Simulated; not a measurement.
Computed with an electronic-structure code on PBE0-D4/def2-TZVP structures; ΔE is electronic, products minus reactants. CCSD(T)/CBS is the MP2 limit (def2-TZVPP, def2-QZVPP) plus CCSD(T) − MP2 in def2-TZVPP, frozen cores. Double bonds are as drawn, so ΔE can hold a change between cis and trans. DFT in def2-TZVPP. B3LYP here is the variant with VWN-RPA as its local correlation; programs differ in this. def2 core potentials past Kr. For Ga, I outer-core shells are correlated without core-valence functions, which leaves a few kJ/mol of doubt a bond. Scalar relativity is left out up to krypton. One conformer a species, not always the lowest. Close contacts that the SMILES don't draw, and that count in the energies: I···B 2.59 Å in `[GaH2][BH][SiH2]I`.

Reaction (redistribution): `[GaH2][BH][SiH2]I` + `N/C=C/[SiH3]` → `N/C=C\[SiH2]I` + `[SiH3][BH][GaH2]`

```csv
level,ΔE (kJ/mol),difference from CCSD(T)/CBS
PBE-D4,17.6,4.2
PBE0-D4,14.1,0.7
ωB97X-V,3.1,-10.3
ωB97M-V,9.4,-4.0
PBE,17.1,3.7
B3LYP,1.6,-11.8
MP2/def2-TZVPP,21.1,7.7
SCS-MP2/def2-TZVPP,13.2,-0.2
CCSD/def2-TZVPP,6.3,-7.1
CCSD(T)/def2-TZVPP,13.1,-0.3
HF/def2-QZVPP,-22.7,-36.1
MP2/def2-QZVPP,21.3,7.9
SCS-MP2/def2-QZVPP,12.8,-0.6
HF/CBS(def2),-22.7,-36.1
MP2/CBS(def2),21.4,8.0
CCSD/CBS(def2),6.5,-6.9
CCSD(T)/CBS,13.4,0
```

Largest T1 diagnostic among the species: 0.015.

In def2-TZVPP, CCSD(T) changes the Hartree–Fock value by +35.8 kJ/mol (the triples alone add +6.9 kJ/mol) and MP2 changes it by +43.8 kJ/mol. From PBE to PBE0 (25 % exact exchange), in def2-TZVPP and without D4, ΔE moves by −3.2 kJ/mol.

CCSD(T)/CBS has its own doubt, a few kJ/mol and more with outer-core shells, so smaller differences from it don't rank the levels.

Wall times of runs on species here (9 to 11 atoms): PBE-D4/def2-TZVPP single point (4 runs), 1.1 to 3.4 s each; wB97X-V/def2-TZVPP single point (4 runs), 3.4 to 12 s each; B97M-V/def2-TZVPP single point (3 runs), 3.8 to 12 s each; MP2/def2-QZVPP single point (4 runs), 9 to 34 s each; PBE0-D4/def2-TZVP relaxation (4 runs), 24 to 78 s each; CCSD(T)/def2-TZVPP single point (4 runs), 23 s to 7.1 min each. They ran on 2 to 4 threads of various AMD EPYC and Arm Neoverse processors. The hosts were shared with other jobs. The program was a development build.
